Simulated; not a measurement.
Species: Th+. Configuration: [Rn] 6d1 7s2. Calculated with a radial shooting solver on a logarithmic mesh with Libxc functionals: non-relativistic Kohn-Sham, PBE, spin-polarised, spherical densities, point nucleus; open shells are filled with parallel spins first (spin-orbit coupling, left out, can overturn this in heavy ions); relativity is left out, which matters for an element this heavy. Some entries of the table are withheld. Estimate them.

orbital,occ.,eigenvalue (eV),<r> (bohr)
1s down,1,-95971.55,0.01680
1s up,1,-95971.55,0.01680
2s up,1,-16569.89,0.07040
2s down,1,-16569.87,0.07040
2p up,3,-16017.73,0.05938
2p down,3,-16017.71,0.05938
3s up,1,-4148.010,0.1756
3s down,1,-4148.000,0.1756
3p up,3,-3879.521,0.1666
3p down,3,-3879.512,0.1666
3d up,5,-3378.070,0.1445
3d down,5,-3378.055,0.1445
4s up,1,-1038.302,0.3765
4s down,1,-1038.288,0.3765
4p up,3,-915.5964,0.3765
4p down,3,-915.5809,0.3765
4d up,5,-687.2685,0.3739
4d down,5,-687.2491,0.3739
4f up,7,-372.2607,0.3637
4f down,7,-372.2401,0.3637
5s up,1,-233.7192,0.7850
5s down,1,-233.6663,0.7850
5p up,3,-187.2072,0.8208
5p down,3,-187.1583,0.8209
5d up,5,-106.5696,0.9203
5d down,5,-106.5229,0.9202
6s up,1,-44.0115,1.722
6s down,1,-43.6326,1.717
6p up,3,-30.7171,(1)
6p down,3,-30.2446,(2)
6d up,1,-11.6852,2.650
6d down,0,-11.1329,2.671
7s up,1,-9.0860,4.093
7s down,1,-8.8107,4.147

Answer. 
(1) 6p up <r> (bohr): 1.918
(2) 6p down <r> (bohr): 1.912

The calculation behind this took 0.28 s on one thread (processor not recorded).
